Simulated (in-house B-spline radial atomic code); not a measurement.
Inner levels of uranium as electrons are removed. A shift is the extra binding of the orbital against the neutral atom ([Rn] 5f3 6d1 7s2). Computed with an all-electron radial atomic-structure program (B-spline basis): non-relativistic Hartree-Fock, average of the configuration, point nuclei.

This level leaves out relativity, spin-orbit splitting included, which matters for heavy ions.

```
 ion           configuration  shift of 1s (eV)  shift of 5s (eV)  shift of 3p (eV)  radius of 1s (bohr)  radius of 5s (bohr)  radius of 3p (bohr)  Σ<r²> (bohr²)
U24+               [Xe] 4f14            587.21            498.51            573.14             0.016436              0.70547               0.1622         9.6445
U25+  [Kr] 4d10 4f14 5s2 5p5            630.04            527.68            612.77             0.016436               0.7014              0.16219         8.9925
U26+  [Kr] 4d10 4f14 5s2 5p4                 ?                 ?                 ?                    ?                    ?                    ?              ?
U27+  [Kr] 4d10 4f14 5s2 5p3            717.74            586.87            693.66             0.016436              0.69347              0.16216         7.7396
U28+  [Kr] 4d10 4f14 5s2 5p2                 ?                 ?                 ?                    ?                    ?                    ?              ?
U29+  [Kr] 4d10 4f14 5s2 5p1            808.13            647.19            776.67             0.016436              0.68577              0.16213         6.5501
U30+      [Kr] 4d10 4f14 5s2            854.33            677.76            818.97             0.016436              0.68202              0.16211         5.9776
```

(1) Fill in the row of U26+.

(2) Fill in the row of U28+.

Answers

(1) shift of 1s (eV): 673.55; shift of 5s (eV): 557.13; shift of 3p (eV): 652.95; radius of 1s (bohr): 0.016436; radius of 5s (bohr): 0.6974; radius of 3p (bohr): 0.16218; Σ<r²> (bohr²): 8.3578.

(2) shift of 1s (eV): 762.6; shift of 5s (eV): 616.89; shift of 3p (eV): 734.9; radius of 1s (bohr): 0.016436; radius of 5s (bohr): 0.68959; radius of 3p (bohr): 0.16215; Σ<r²> (bohr²): 7.1373.

Timing: 8 timed runs behind this needed 0.07 to 0.16 s of wall time each (median 0.11 s), on one thread (processor not recorded).
